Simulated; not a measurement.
The numbers below are computed, except where a source is named.
Kinetic energies: the exact non-interacting value of the Kohn-Sham orbitals and orbital-free approximations, as 100 (|E| - |E exact|)/|E exact|, negative where the magnitude is too small. Species: In3+ [Kr] 4d10; Cd [Kr] 4d10 5s2; Bk86+ [Ne] 3s1. Level of theory: non-relativistic Kohn-Sham, LDA (Slater exchange, Perdew-Wang correlation), spin-polarised, spherical densities, point nucleus (a radial shooting solver on a logarithmic mesh with Libxc functionals). Every spin shell is full or empty, so the densities are truly spherical. Functionals are evaluated on that one density, not self-consistently.

functional          In3+       Cd    Bk86+
exact (hartree)  5732.10  5459.10  18411.4
Thomas-Fermi       -5.32    -5.35    -6.13
von Weizsacker    -58.19   -57.93   -46.39
TF + vW           +36.48   +36.71   +47.48
TF + vW/9          -0.68    -0.68    -0.17
TF + vW/5          +3.04    +3.06    +4.59
LC94               +0.07    +0.07    +0.50
APBEK              +0.12    +0.13    +0.57
revAPBEK           +0.30    +0.31    +0.86
Perdew 92          -0.67    -0.67    -0.16
Thakkar            -0.57    -0.56    +0.11
Pearson            -0.93    -0.93    -0.98
LKT               +19.32   +19.45   +26.95
PG1               +15.19   +15.29   +21.87
DePristo-Kress     -0.09    -0.09    +0.45
Ernzerhof          -0.39    -0.40    +0.50

Run times: 3 timed runs behind this needed 0.14 to 0.31 s of wall time each, on one thread (processor not recorded).
